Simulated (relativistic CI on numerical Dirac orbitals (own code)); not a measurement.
## Rn11+: sensitivity of the levels to the model

Base calculation: Dirac-Coulomb-Breit CI, separate exchange-only KLI orbitals for each configuration, QED by a radiative potential, unscaled Slater integrals.

Configuration list (outside the closed core [Kr] 4d10 4f14): 5s2 5p6 5d7, 5s2 5p6 5d6 6s, 5s2 5p6 5d6 5f, 5s2 5p5 5d8, 5s2 5p6 5d5 6s2, 5s2 5p6 5d6 6p, 5s2 5p4 5d9, 5s2 5p6 5d6 5g, 5s2 5p6 5d5 6s 6p, 5s 5p6 5d8, 5s2 5p6 5d6 6d, 5s2 5p6 5d5 6p2, 5s2 5p6 5d6 7s, 5s2 5p6 5d6 7p, 5s2 5p5 5d7 6s, 5p6 5d9. Levels of other configurations are missing.

Variants: (1) valence Slater integrals scaled by 0.9; (2) QED terms removed; (3) one mean potential for all configurations. Shifts of the energy above 5s2 5p6 5d7 4F_9/2, in cm⁻¹, for the lowest level and the first level of each name with at least 55 % of one term (blank where a level changes its place among those of its configuration and J or its character, or is not in the variant):

| Level | Base | Δ(1) | Δ(2) | Δ(3) |
| --- | --- | --- | --- | --- |
| 5s2 5p6 5d7 4F_9/2 | 0 | 0 | 0 | 0 |
| 5s2 5p6 5d7 4F_7/2 | 35012 | +391 | -95 | -121 |
| 5s2 5p6 5d7 4P_5/2 | 49296 | -728 | -100 | -126 |
| 5s2 5p6 5d7 4P_1/2 | 53120 | -1250 | -91 | -115 |
| 5s2 5p6 5d7 2H_11/2 | 61653 | -2446 | -92 | -140 |
| 5s2 5p6 5d7 2G_7/2 | 65445 | -2237 | -102 | -140 |
| 5s2 5p6 5d7 2F_5/2 | 75214 | -3717 | -84 | -121 |
| 5s2 5p6 5d7 2P_1/2 | 94231 | -1386 | -187 | -237 |
| 5s2 5p6 5d7 2D_3/2 | 97076 | -4565 | -110 | -146 |
| 5s2 5p6 5d7 2H_9/2 | 97885 | -2070 | -188 | -259 |
| 5s2 5p6 5d7 2F_7/2 | 103712 | -2904 | -175 | -238 |
| 5s2 5p6 5d6 6s 6D_9/2 | 389746 | +1333 | -1201 | -1080 |
| 5s2 5p6 5d6 6s 4H_13/2 | 443523 | -780 | -1274 | -996 |
| 5s2 5p6 5d6 6s 4F_3/2 | 455255 | -1740 | -1273 | -966 |
| 5s2 5p6 5d6 6s 4D_3/2 | 465750 | -1686 | -1307 | -952 |
| 5s2 5p6 5d6 6s 2F_5/2 | 484373 | -4747 | -1266 | -1018 |
| 5s2 5p6 5d6 6s 2I_13/2 | 492911 | -1856 | -1363 | -876 |
| 5s2 5p6 5d6 6s 2I_11/2 | 497456 | -2171 | -1360 | -828 |

At this charge energies of transitions that change n are usually good to better than 1 %, and those within a shell (Δn = 0) to a few per cent. Terms inside the open d or f shell come out 10 to 20 % too wide with unscaled integrals. Levels and lines within the n = 5 or 6 shells can be off by up to 10 % or somewhat more, and those that change n by about 2 %, since core polarisation is missing.

Ionisation energy from the two ground configurations alone: base 217.907 eV; valence Slater integrals scaled by 0.9 217.969 eV. The NIST ASD value (theoretical) is 218 eV.

LS names give the leading component of a level, which can be under half, so a name can repeat, a term be missing and a line seem to break the LS rules.

Time and hardware: 4 timed runs behind this took 0.97 to 1.7 s of wall time each, on one thread (processor not recorded).
